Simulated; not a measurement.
Cm88+, 8 electrons, occupied as [He] 2s2 2p4 (the NIST ground configuration). Method: Dirac Kohn-Sham, PBE, spin-unpolarised, spherical densities, point nucleus; open shells are shared between the two j in proportion to 2j + 1; computed with a radial shooting solver on a logarithmic mesh with Libxc functionals. Some entries of the table are withheld. Estimate them.

orbital,occ.,eigenvalue (Ry),<r^2> (bohr^2)
1s1/2,2,(1),0.0002299
2s1/2,2,(2),(3)
2p1/2,1.33333,(4),(5)
2p3/2,2.66667,(6),(7)

Answer. 
(1) 1s1/2 eigenvalue (Ry): -10242.10
(2) 2s1/2 eigenvalue (Ry): -2507.552
(3) 2s1/2 <r^2> (bohr^2): 0.003234
(4) 2p1/2 eigenvalue (Ry): -2464.100
(5) 2p1/2 <r^2> (bohr^2): 0.002188
(6) 2p3/2 eigenvalue (Ry): -2095.890
(7) 2p3/2 <r^2> (bohr^2): 0.003248

The calculation behind this took 0.03 s of wall time on one thread (processor not recorded).
